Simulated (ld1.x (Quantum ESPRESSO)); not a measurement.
## Pseudopotential generation for Pr: ultrasoft, PBEsol, fully relativistic.

ld1.x (Quantum ESPRESSO) 7.5 input, shortened:

```
&input
   title='Pr', zed=59., rel=2, dft='PBESOL', iswitch=3,
   config='[Xe] 4f2 5d1 6s0 6p0', rel_dist='average'
 /
 &inputp
   pseudotype=3, tm=.true., lloc=-2, rcloc=2.90,
   nlcc=.false.,
   which_augfun='PSQ', rmatch_augfun_nc=.true.
 /
6
5S  1  0   2.00   0.00  2.05  2.20  0.0
6S  2  0   0.00   0.00  2.05  2.20  0.0
5P  2  1   6.00   0.00  2.75  3.10  0.0
6P  3  1   0.00   0.00  2.75  3.10  0.0
5D  3  2   1.00   0.00  2.85  3.60  0.0
5D  3  2   0.00  -0.75  2.85  3.60  0.0
 &test
   configts(1)='5s2 5p6 5d1 6s0 6p0'
 /
```

Open shells are filled in proportion to 2j + 1 (rel_dist='average').

Results:

```json
{
 "Cutoffs needed": "10 Ry and 15 Ry (the cutoffs (Ry, on a coarse ladder) from which the occupation-weighted sum of valence levels, in a spherical-Bessel basis at the reference potential, stays within 10 and 1 mRy of its value at 400 Ry) The cutoffs count occupied waves only; the empty 6p level needs 15 Ry at the loose tolerance.",
 "Ghost test": "no extra level below or beside the all-electron valence levels (s, p1/2, p3/2, d3/2, d5/2, f tested) (spherical-Bessel basis up to 400 Ry, 20 bohr box)",
 "Largest excitation error": "+13 meV (all-electron minus pseudo) for 5s2 5p6 5d1 6s1 6p1, out of 7 test configurations",
 "Lowest eigenvalue of the overlap operator": "0.09 (p3/2 channel)",
 "Density cutoff estimated by the generator": "63 Ry"
}
```

Generation and tests took about 5.8 s on one core of a shared server CPU.
